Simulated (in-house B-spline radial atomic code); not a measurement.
Configurations of neutral francium, with energies counted from [Rn] 7s1. Computed with an all-electron radial atomic-structure program (B-spline basis): Dirac-Hartree-Fock, average of configuration, Fermi nucleus of rms radius 5.6951 fm. Energies include first-order Breit, QED and recoil terms.

Occupations are held fixed; configurations that lie above the ionisation limit could autoionise.

```tsv
configuration	E - E(ref) (eV)	highest orbital	its <r> (bohr)
[Rn] 7d1	2.6206	7d3/2	17.84
[Xe] 4f14 5d10 6s2 6p5 7s1 7d1	14.842	7d5/2	15.43
[Xe] 4f14 5d10 6s2 6p5 6f1 7s1	15.418	6f5/2	30.96
[Xe] 4f14 5d10 6s2 6p5 7s1 11d1	15.727	11d5/2	81.89
[Kr] 4d10 4f14 5s2 5p5 5d10 6s2 6p6 7s1 8d1	162.92	8d5/2	27.05
```

**Question.** Order these further configurations by energy, lowest first.
A. [Rn] 11p1
B. [Xe] 4f14 5d10 6s2 6p5 6d1 7s1
C. [Kr] 4d10 4f14 5s2 5p5 5d10 6s2 6p6 7s1 9d1
D. [Rn] 8d1
E. [Xe] 4f14 5d10 6s2 6p5 7s1 8f1

**Answer.** D (2.9786 eV), A (3.2623 eV), B (13.422 eV), E (15.688 eV), C (163.15 eV).

Timing: 11 timed runs behind this needed 1.7 to 7.7 s of wall time each (median 5.4 s), on one thread (processor not recorded).
